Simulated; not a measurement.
Gas-phase electronic energies from the program, PBE0-D4/def2-TZVP geometries. CBS: MP2 limit from def2 TZ/QZ plus the TZ coupled-cluster correction, frozen cores. Functionals use def2-TZVPP. B3LYP here is the variant with VWN-RPA as its local correlation; programs differ in this. HSE06 is defined as in plane-wave codes. One conformer a species, not always the lowest.

`[SiH3][CH2][AlH][Cl]` → `C[SiH]([AlH2])Cl`  (isomerisation)

```csv
level,ΔE (kcal/mol),difference from CCSD(T)/CBS
LDA (SPW92),19.4,-2.6
PBE-D4,18.4,-3.6
revPBE-D4,18.0,-4.0
BLYP-D4,20.3,-1.7
r2SCAN-D4,21.9,-0.1
B3LYP-D4,21.0,-1.0
r2SCANh-D4,22.0,0.0
HSE06-D4,19.4,-2.6
BHLYP-D4,22.0,0.0
CAM-B3LYP-D4,22.0,0.0
ωB97X-V,21.0,-1.0
ωB97M-V,22.8,0.8
B2PLYP,22.3,0.3
PBE-QIDH,21.6,-0.4
revPBE,18.1,-3.9
BLYP,20.4,-1.6
r2SCAN,21.9,-0.1
PBE0,19.4,-2.6
B3LYP,21.2,-0.8
r2SCANh,22.0,0.0
r2SCAN0,22.0,0.0
BHLYP,22.2,0.2
CAM-B3LYP,22.1,0.1
LC-ωPBE,21.0,-1.0
RPA@PBE/def2-TZVPP,21.6,-0.4
HF/def2-SVP,24.3,2.3
MP2/def2-SVP,26.3,4.3
CCSD/def2-SVP,24.6,2.6
CCSD(T)/def2-SVP,24.7,2.7
HF/def2-TZVPP,22.6,0.6
MP2/def2-TZVPP,24.0,2.0
SCS-MP2/def2-TZVPP,23.4,1.4
CCSD/def2-TZVPP,22.3,0.3
CCSD(T)/def2-TZVPP,22.3,0.3
HF/def2-QZVPP,22.7,0.7
MP2/def2-QZVPP,23.8,1.8
SCS-MP2/def2-QZVPP,23.3,1.3
HF/CBS(def2),22.7,0.7
MP2/CBS(def2),23.7,1.7
CCSD/CBS(def2),22.0,0.0
CCSD(T)/CBS,22.0,0
```

Largest T1 diagnostic among the species: 0.010.

Leaving LDA and LC-ωPBE aside and taking each functional with its dispersion term where it has one, the values spread over 4.8 kcal/mol, from revPBE-D4 to ωB97M-V. LDA lies +1.0 kcal/mol from PBE without D4. From BLYP to BHLYP (50 % exact exchange), in def2-TZVPP and without D4, ΔE moves by +1.8 kcal/mol. At CCSD(T), def2-SVP lies +2.7 kcal/mol from the extrapolated value and def2-TZVPP +0.3 kcal/mol.

CCSD(T)/CBS has its own doubt, a few kJ/mol and more with outer-core shells, so smaller differences from it don't rank the levels.

Wall times of runs on species here (10 atoms): BLYP-D4/def2-TZVPP single point (2 runs), 3.5 to 5.5 s each; PBE-D4/def2-TZVPP single point (2 runs), 4.3 to 7 s each; CAM-B3LYP-D4/def2-TZVPP single point (2 runs), 6.5 to 10 s each; r2SCANh-D4/def2-TZVPP single point (2 runs), 9.5 to 13 s each; MP2/def2-QZVPP single point (2 runs), 32 to 47 s each; CCSD(T)/def2-TZVPP single point (2 runs), 6.2 to 7.4 min each. They ran on 2 threads of Arm Neoverse V1 or Intel Xeon Platinum 8259CL. The hosts were shared with other jobs. The program was a development build.
